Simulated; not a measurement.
Computed with an electronic-structure code on PBE0-D4/def2-TZVP structures; ΔE is electronic, products minus reactants. CCSD(T)/CBS adds triple-zeta CCSD(T) − MP2 to the extrapolated MP2 energy (def2 sets, frozen cores). Functionals use def2-TZVPP. One conformer a species, not always the lowest.

Reaction (redistribution): `P[SiH]1CC1` + `C[SiH2]O[SiH2]Cl` → `C[SiH2]OP` + `Cl[SiH2][SiH]1CC1`

```json
{"species": "`P[SiH]1CC1`", "ωB97X-V energy (Eh)": "-711.16364"}
{"species": "`C[SiH2]O[SiH2]Cl`", "ωB97X-V energy (Eh)": "-1156.77082"}
{"species": "`C[SiH2]OP`", "ωB97X-V energy (Eh)": "-748.37283"}
{"species": "`Cl[SiH2][SiH]1CC1`", "ωB97X-V energy (Eh)": "-1119.50494"}
```

Q: Work out ΔE.

A: ΔE = (-748.37283) + (-1119.50494) − (-711.16364) − (-1156.77082) = 0.05669 Eh = +148.8 kJ/mol. CCSD(T)/CBS gives +154.5 kJ/mol.

Largest T1 diagnostic among the species: 0.012.

From PBE to PBE0 (25 % exact exchange), in def2-TZVPP and without D4, ΔE moves by +6.6 kJ/mol.

Wall-clock times of runs on species here: PBE0-D4/def2-TZVP vibrational analysis (2 runs), 3.8 to 5.6 min each. They ran on 2 to 4 threads of Arm Neoverse N1 or Arm Neoverse V1. Shared hosts; development build.
